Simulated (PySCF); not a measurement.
H3BN, charge +1, singlet, at a GFN2-xTB geometry (a state made from the parent by changing its charge).

The PySCF input:
```python
from pyscf import gto, scf, dft

mol = gto.Mole()
mol.atom = '''
    B     0.77274276   -0.10346792   -0.02056423
    N    -0.50925005    0.06818704    0.01355216
    H     1.91224049   -0.25604321   -0.05088855
    H    -0.99314779    0.95635686    0.18809375
    H    -1.21805614   -0.66028335   -0.12924918
'''
mol.basis = 'def2-svp'
mol.charge = 1
mol.verbose = 3
mol.build()

mf = dft.RKS(mol)
mf.xc = 'r2scan'
mf.kernel()
```

Task: What does this run give for the HOMO-LUMO gap, nuclear repulsion energy, total energy, HOMO energy?

Result: 
| Item | Result |
|---|---|
| HOMO-LUMO gap | 6.50 eV |
| nuclear repulsion energy | 28.5586 Eh |
| total energy | -80.9894 Eh |
| HOMO energy | -15.94 eV |
